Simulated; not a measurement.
Values are calculated unless marked as measured or tabulated.
Rg I, configuration [Rn] 5f14 6d10 7s1 (a chosen configuration; the ground configuration is not known). Code: a radial shooting solver on a logarithmic mesh with Libxc functionals. Model: scalar-relativistic Kohn-Sham, BLYP, spin-polarised, spherical densities, finite nucleus; open shells are filled with parallel spins first (spin-orbit coupling, left out, can overturn this in heavy ions); Fermi nuclear charge, rms radius 6.05 fm (estimated from 0.836 A^(1/3) + 0.57 fm).

Radial electron density D(r) = 4 pi r^2 rho(r):

r (bohr),D(r) (e/bohr),spin D(r)
0.001349,85.15,0.00291
0.001571,96.99,0.00323
0.001843,110.2,0.00355
0.002146,123.0,0.00381
0.002518,136.4,0.00401
0.002932,148.4,0.00410
0.00344,159.5,0.00403
0.004037,168.1,0.00376
0.0047,173.2,0.00331
0.005515,174.7,0.00262
0.006421,172.2,0.00181
0.007535,166.1,0.000912
0.008772,158.3,0.000192
0.01029,150.4,-0.000181
0.01198,146.2,0.0000731
0.01406,148.5,0.00116
0.01637,159.0,0.00293
0.01921,178.3,0.00516
0.02237,200.9,0.00688
0.02625,222.0,0.00725
0.0308,232.0,0.00543
0.03586,226.8,0.00199
0.04208,208.8,-0.00156
0.04899,190.2,-0.00224
0.05749,183.5,0.00158
0.06692,195.8,0.00781
0.07853,219.1,0.0117
0.09143,231.0,0.00852
0.1073,216.8,0.00120
0.1249,184.8,0.000174
0.1466,158.8,0.0107
0.172,160.7,0.0212
0.2002,176.3,0.0146
0.235,174.6,-0.00223
0.2736,142.9,0.00201
0.321,99.14,0.0340
0.3737,74.93,0.0478
0.4386,72.25,0.0132
0.5106,74.17,-0.0176
0.5992,66.43,0.0236
0.6975,51.87,0.101
0.8186,37.49,0.110
0.9529,28.15,0.0247
1.118,21.50,-0.0502
1.312,16.16,0.0195
1.528,11.79,0.215
1.793,8.053,0.434
2.087,5.360,0.540
2.449,3.298,0.509
2.851,1.930,0.387
3.346,0.9911,0.237
3.895,0.4674,0.123
4.571,0.1827,0.0501
5.322,0.06328,0.0172
6.245,0.01686,0.00433
7.27,0.003857,0.000881
8.532,0.0006296,0.000116

D(r) has 5 maxima, at r = 0.00538, 0.0315, 0.0914, 0.215, 0.498 bohr, and minima at 0.0125, 0.0561, 0.156, 0.411 bohr, inside which lie 1.78, 10.53, 30.22, 62.73 electrons.

Time and hardware: the run behind this took 0.49 s (wall time) on one thread (processor not recorded).
